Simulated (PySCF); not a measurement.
Level of theory: PBE0-D3(BJ)/def2-TZVP in PySCF. Isolated molecules, 0 K electronic values unless said otherwise. One relaxed conformer stands for a flexible species; it need not be the lowest. 

Reference species (SMILES): `C/[SiH]=[SiH]\[SiH3]` (neutral, multiplicity 1).

```yaml
HOMO–LUMO gap: 4.08 eV
LUMO: -1.67 eV
HOMO: -5.75 eV
```

After one change: the HOMO–LUMO gap increases by 0.86 eV; the LUMO goes up by 0.05 eV; the HOMO drops by 0.81 eV.

Task: What was changed between the two runs? The new species is one of these.
(A) `C1[SiH2][SiH2][SiH2]1`
(B) `[SiH2]=C[SiH2][SiH3]` (Si–C–Si–Si torsion 0°)
(C) `C=[SiH][SiH2][SiH3]` (C–Si–Si–Si torsion 111°)
(D) `[SiH3]/C=[SiH]\[SiH3]`

Result: C, `C=[SiH][SiH2][SiH3]` (C–Si–Si–Si torsion 111°)
